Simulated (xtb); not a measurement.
xtb input (GFN2-xTB):

```bash
xtb mol.xyz --gfn 2 --sp --chrg -1 --uhf 1
```
mol.xyz:
```
4

Ta     0.01877785    -0.03174698    -0.09650922
O     -1.40465735    -1.07952295     0.11257024
O     -0.42963557     1.61973301    -0.58564700
F      1.47817337    -0.22268347     1.20330967
```

End of the output:

```
         :::::::::::::::::::::::::::::::::::::::::::::::::::::
         ::                     SUMMARY                     ::
         :::::::::::::::::::::::::::::::::::::::::::::::::::::
         :: total energy             -15.092984494769 Eh    ::
         :: gradient norm              0.041161626321 Eh/a0 ::
         :: HOMO-LUMO gap              2.135849398580 eV    ::
         ::.................................................::
         :: SCC energy               -15.117051934552 Eh    ::
         :: -> isotropic ES            0.241950320422 Eh    ::
         :: -> anisotropic ES          0.000519698674 Eh    ::
         :: -> anisotropic XC         -0.002367236990 Eh    ::
         :: -> dispersion             -0.002208577129 Eh    ::
         :: repulsion energy           0.024067439783 Eh    ::
         :: add. restraining           0.000000000000 Eh    ::
         :: total charge              -1.000000000000 e     ::
         :::::::::::::::::::::::::::::::::::::::::::::::::::::

           -------------------------------------------------
          |                Property Printout                |
           -------------------------------------------------

    * Orbital Energies and Occupations

         #    Occupation            Energy/Eh            Energy/eV
      -------------------------------------------------------------
         1        2.0000           -0.6023354             -16.3904
         2        2.0000           -0.4633040             -12.6071
         3        2.0000           -0.4396047             -11.9623
         4        2.0000           -0.3054828              -8.3126
         5        2.0000           -0.2898914              -7.8883
         6        2.0000           -0.2882566              -7.8439
         7        2.0000           -0.2483079              -6.7568
         8        2.0000           -0.2276237              -6.1940
         9        2.0000           -0.2245218              -6.1095
        10        2.0000           -0.2175657              -5.9203
        11        2.0000           -0.2101803              -5.7193
        12        2.0000           -0.1991482              -5.4191
Note: The following floating-point exceptions are signalling: IEEE_DENORMAL
normal termination of xtb
        13        1.0000           -0.1519964              -4.1360 (HOMO)
        14                         -0.0735054              -2.0002 (LUMO)
        15                         -0.0427929              -1.1645
        16                          0.0386629               1.0521
        17                          0.0442946               1.2053
        18                          0.1355574               3.6887
        19                          0.3354585               9.1283
        20                          0.7048391              19.1796
        21                          0.7822311              21.2856
      -------------------------------------------------------------
                  HL-Gap            0.0784910 Eh            2.1358 eV
             Fermi-level           -0.1441616 Eh           -3.9228 eV

     #   Z          covCN         q      C6AA      α(0)
     1  73 Ta       2.101     0.800   414.811    48.648
     2   8 O        0.722    -0.644    27.310     7.003
     3   8 O        0.722    -0.644    27.310     7.003
     4   9 F        0.657    -0.511    15.034     4.577

 Mol. C6AA /au·bohr⁶  :       1144.336306
 Mol. C8AA /au·bohr⁸  :     108653.377576
 Mol. α(0) /au        :         67.229484

Wiberg/Mayer (AO) data.
largest (>0.10) Wiberg bond orders for each atom

 ---------------------------------------------------------------------------
     #   Z sym  total        # sym  WBO       # sym  WBO       # sym  WBO
 ---------------------------------------------------------------------------
     1  73 Ta   4.725 --     2 O    1.971     3 O    1.971     4 F    0.784
     2   8 O    2.151 --     1 Ta   1.971     3 O    0.131
     3   8 O    2.151 --     1 Ta   1.971     2 O    0.131
     4   9 F    0.882 --     1 Ta   0.784
 ---------------------------------------------------------------------------

Topologies differ in total number of bonds
Writing topology from bond orders to xtbtopo.mol

molecular dipole:
                 x           y           z       tot (Debye)
 q only:        0.833      -0.490      -0.733
   full:        1.844      -0.762      -0.372       5.160
molecular quadrupole (traceless):
                xx          xy          yy          xz          yz          zz
 q only:       -2.832      -1.932      -2.610      -5.202       4.440       5.443
  q+dip:       -2.734      -2.136      -2.662      -5.613       4.621       5.396
   full:       -2.200      -2.170      -2.777      -4.944       4.280       4.977

           -------------------------------------------------
          | TOTAL ENERGY              -15.092984494769 Eh   |
          | GRADIENT NORM               0.041161626321 Eh/α |
          | HOMO-LUMO GAP               2.135849398580 eV   |
           -------------------------------------------------

------------------------------------------------------------------------
------------------------------------------------------------------------
 total:
 SCF:
```
